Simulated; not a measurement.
Results of a calculation; reference values are marked as such.
Cf XXIII, configuration [Xe] 4f14 5d8.

Code: a radial shooting solver on a logarithmic mesh with Libxc functionals. Model: scalar-relativistic Kohn-Sham, r2SCAN, spin-polarised, spherical densities, finite nucleus; open shells are filled with parallel spins first (spin-orbit coupling, left out, can overturn this in heavy ions); meta-GGA in the generalised Kohn-Sham scheme; Fermi nuclear charge, rms radius 5.84 fm (estimated from 0.836 A^(1/3) + 0.57 fm).

Energy parts (Ry):
total: -65501.3921
kinetic: 79252.0331
electron-nucleus: -164913.3105
Hartree: 21179.2990
exchange-correlation: -1019.4137

Orbitals (lengths in bohr, moments of r in powers of bohr; r(max) is where P^2 peaks; r(90%) holds 90 % of the orbital's charge):
| orbital | occ. | eigenvalue (Ry) | r(90%) | <1/r> | r(max) | <r^4> |
|---|---|---|---|---|---|---|
| 1s up | 1 | -10006.86 | 0.0231 | 138.0 | 0.007210 | 1.390e-07 |
| 1s down | 1 | -10006.86 | 0.0231 | 138.0 | 0.007210 | 1.390e-07 |
| 2s up | 1 | -1951.505 | 0.0815 | 32.60 | 0.04368 | 0.00001841 |
| 2s down | 1 | -1951.439 | 0.0815 | 32.60 | 0.04368 | 0.00001841 |
| 2p up | 3 | -1590.085 | 0.0809 | 26.21 | 0.03806 | 0.00001796 |
| 2p down | 3 | -1590.028 | 0.0809 | 26.21 | 0.03806 | 0.00001796 |
| 3s up | 1 | -531.8691 | 0.197 | 11.96 | 0.1241 | 0.0006453 |
| 3s down | 1 | -531.8549 | 0.197 | 11.95 | 0.1241 | 0.0006452 |
| 3p up | 3 | -432.6838 | 0.210 | 10.18 | 0.1285 | 0.0008107 |
| 3p down | 3 | -432.6651 | 0.210 | 10.18 | 0.1285 | 0.0008105 |
| 3d up | 5 | -354.6453 | 0.198 | 9.357 | 0.1055 | 0.0006327 |
| 3d down | 5 | -354.6016 | 0.198 | 9.356 | 0.1055 | 0.0006327 |
| 4s up | 1 | -168.2435 | 0.411 | 5.244 | 0.2753 | 0.01249 |
| 4s down | 1 | -168.1959 | 0.411 | 5.241 | 0.2753 | 0.01249 |
| 4p up | 3 | -135.7191 | 0.450 | 4.544 | 0.2969 | 0.01781 |
| 4p down | 3 | -135.6838 | 0.450 | 4.543 | 0.2970 | 0.01780 |
| 4d up | 5 | -105.7754 | 0.476 | 4.104 | 0.2992 | 0.02180 |
| 4d down | 5 | -105.7283 | 0.476 | 4.103 | 0.2993 | 0.02176 |
| 4f up | 7 | -75.26807 | 0.479 | 3.770 | 0.2567 | 0.02206 |
| 4f down | 7 | -75.21294 | 0.479 | 3.771 | 0.2568 | 0.02197 |
| 5s up | 1 | -65.50671 | 0.807 | 2.465 | 0.5583 | 0.1879 |
| 5s down | 1 | -65.27250 | 0.806 | 2.471 | 0.5573 | 0.1871 |
| 5p up | 3 | -54.64210 | 0.897 | 2.153 | 0.6171 | 0.2847 |
| 5p down | 3 | -54.36959 | 0.897 | 2.157 | 0.6164 | 0.2844 |
| 5d up | 5 | -43.63968 | 0.998 | 1.899 | 0.6737 | 0.4312 |
| 5d down | 3 | -43.35799 | 0.999 | 1.900 | 0.6734 | 0.4327 |
| 6s up | 0 | -33.38933 | 1.42 | 1.362 | 1.030 | 1.810 |
| 6s down | 0 | -33.22058 | 1.42 | 1.356 | 1.032 | 1.833 |
| 6p up | 0 | -28.97230 | 1.57 | 1.206 | 1.146 | 2.731 |
| 6p down | 0 | -28.84395 | 1.57 | 1.200 | 1.150 | 2.771 |

The highest occupied level is 5d down at -589.92 eV. Spin moment in Bohr magnetons: 2. For comparison, the ionisation energy in NIST's Atomic Spectra Database is 597 eV (theoretical). In exact Kohn-Sham theory the highest level is minus the ionisation energy, but local and semilocal functionals leave it too shallow, through self-interaction and a potential that decays too fast; potentials with the right tail come closer.

Cost: the calculation behind this took 0.3 s (wall time) on one thread (processor not recorded).
